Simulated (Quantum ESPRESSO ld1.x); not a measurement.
Species: U58+. Configuration: [Ar] 3d10 4s2 4p4. Method: scalar-relativistic Kohn-Sham, LDA (Slater exchange, Perdew-Zunger correlation), spin-polarised, spherical densities, point nucleus; open shells are filled with parallel spins first; computed with ld1.x of Quantum ESPRESSO 7.5.

Unscreened Slater integrals over Kohn-Sham orbitals (eV). They are taken over the spin-up orbitals.

| integral | value |
|---|---|
| F0(4p,4p) | 80.772 |
| F2(4p,4p) | 41.746 |
| F0(4p,4s) | 82.404 |
| G1(4p,4s) | 55.043 |
| F0(4p,3d) | 102.01 |
| F2(4p,3d) | 30.183 |
| G1(4p,3d) | 9.7533 |
| G3(4p,3d) | 9.9539 |
| F0(4p,3p) | 100.29 |
| F2(4p,3p) | 32.148 |
| G0(4p,3p) | 8.8424 |
| G2(4p,3p) | 10.581 |
| F0(4s,4s) | 84.235 |
| F0(4s,3d) | 105.05 |
| G2(4s,3d) | 10.448 |
| F0(4s,3p) | 103.22 |
| G1(4s,3p) | 10.796 |
| F0(3d,3d) | 182.60 |
| F2(3d,3d) | 93.702 |
| F4(3d,3d) | 60.446 |
| F0(3d,3p) | 170.89 |
| F2(3d,3p) | 82.131 |
| G1(3d,3p) | 89.242 |
| G3(3d,3p) | 59.219 |
| F0(3p,3p) | 164.23 |
| F2(3p,3p) | 81.847 |

Derived for the open shells (J is the average intra-shell exchange parameter used in DFT+U). 4p: J = F2/5 = 8.349 eV.

Cost: the run behind this needed 0.69 s (wall time) on one thread (processor not recorded).
